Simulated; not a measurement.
Isoelectronic series with 78 electrons, each ion in its NIST ground configuration. All-electron calculation, scalar-relativistic Kohn-Sham, r2SCAN, spin-unpolarised, spherical densities, finite nucleus; meta-GGA in the generalised Kohn-Sham scheme; Fermi nuclear charge, rms radius of each element as measured or else 0.836 A^(1/3) + 0.57 fm. Program: a radial shooting solver on a logarithmic mesh with Libxc functionals. Total energies (hartree) and mean radii <r> (bohr):

ion,configuration,E (hartree),5d,5p
Pb4+,[Xe] 4f14 5d10,-20875.0320,1.253,0.9762
Bi5+,[Xe] 4f14 5d10,-21521.3791,1.186,0.9459
Po6+,[Xe] 4f14 5d10,-22180.1088,1.129,0.9174
At7+,[Xe] 4f14 5d10,-22851.5284,1.079,0.8904
Rn8+,[Xe] 4f14 5d10,-23535.2166,1.034,0.8650
Fr9+,[Xe] 4f14 5d10,-24232.0709,0.9942,0.8410
Ra10+,[Xe] 4f14 5d10,-24941.8377,0.9580,0.8183
Ac11+,[Xe] 4f14 5d10,-25664.9826,0.9249,0.7968
Th12+,[Xe] 4f14 5d10,-26400.8606,0.8946,0.7764
Pa13+,[Xe] 4f14 5d10,-27150.9305,0.8665,0.7571
U14+,[Xe] 4f14 5d10,-27913.6582,0.8405,0.7388
Np15+,[Xe] 4f14 5d10,-28691.4003,0.8163,0.7213
Pu16+,[Xe] 4f14 5d10,-29481.8879,0.7936,0.7047
Am17+,[Xe] 4f14 5d10,-30287.2887,0.7724,0.6888
Bk19+,[Xe] 4f14 5d10,-31942.4293,0.7336,0.6591
Cf20+,[Xe] 4f14 5d10,-32791.7973,0.7157,0.6452
Es21+,[Xe] 4f14 5d10,-33656.4809,0.6988,0.6319
Fm22+,[Xe] 4f14 5d10,-34536.3339,0.6828,0.6191
Md23+,[Xe] 4f14 5d10,-35432.1200,0.6676,0.6068
No24+,[Xe] 4f14 5d10,-36343.8906,0.6531,0.5950
Lr25+,[Xe] 4f14 5d10,-37271.4391,0.6392,0.5837

Estimate the row of Cm18+ ([Xe] 4f14 5d10).

Answer. E (hartree) -31107.7738; 5d 0.7524; 5p 0.6736.

Timing: 22 timed runs behind this took 0.11 to 0.12 s of wall time each (median 0.11 s), on one thread (processor not recorded).
